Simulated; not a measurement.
Polarisabilities and homonuclear dispersion coefficients (atomic units). Code: a radial shooting solver on a logarithmic mesh with Libxc functionals. Model: scalar-relativistic Kohn-Sham, LB94 model potential, spin-polarised, spherical densities, finite nucleus; open shells are filled with parallel spins first (spin-orbit coupling, left out, can overturn this in heavy ions); Fermi nuclear charge, rms radius of each element as measured or else 0.836 A^(1/3) + 0.57 fm. Response by self-consistent Sternheimer equations with the Hartree and adiabatic LDA kernel, the relativistic mass of each level held fixed and spin-orbit coupling left out. For heavy and open-shell atoms this level of theory can miss by tens of per cent. "Uncoupled" leaves out the induced potential. Quadrupole and octupole values are given only where no p, d or f shell is open.

Lu: configuration [Xe] 4f14 5d1 6s2; alpha1 (bohr^3) 87.91; alpha1, uncoupled 165.3; C6 1050; recommended alpha1 137 +/- 7
S: configuration [Ne] 3s2 3p4; alpha1 (bohr^3) 19.94; alpha1, uncoupled 30.26; C6 136.4; recommended alpha1 19.4 +/- 0.1
Br: configuration [Ar] 3d10 4s2 4p5; alpha1 (bohr^3) 20.37; alpha1, uncoupled 31.16; C6 161.1; recommended alpha1 21 +/- 1
Hg: configuration [Hg]; alpha1 (bohr^3) 27.73; alpha1, uncoupled 56.80; alpha2 (bohr^5) 168.6; alpha3 (bohr^7) 2311; C6 257.6; C8 8365; recommended alpha1 33.91 +/- 0.34
Lr+: configuration [Rn] 5f14 7s2; alpha1 (bohr^3) 37.84; alpha1, uncoupled 65.31; alpha2 (bohr^5) 533.5; alpha3 (bohr^7) 4224; C6 363.2; C8 18680
Pd+: configuration [Kr] 4d9; alpha1 (bohr^3) 10.63; alpha1, uncoupled 16.82; C6 64.88

Recommended values: Schwerdtfeger and Nagle, table of static dipole polarisabilities (2023 update), measured or computed.

Time and hardware: 6 timed runs behind this needed 0.61 to 2.6 s of wall time each (median 1.7 s), on one thread (processor not recorded).
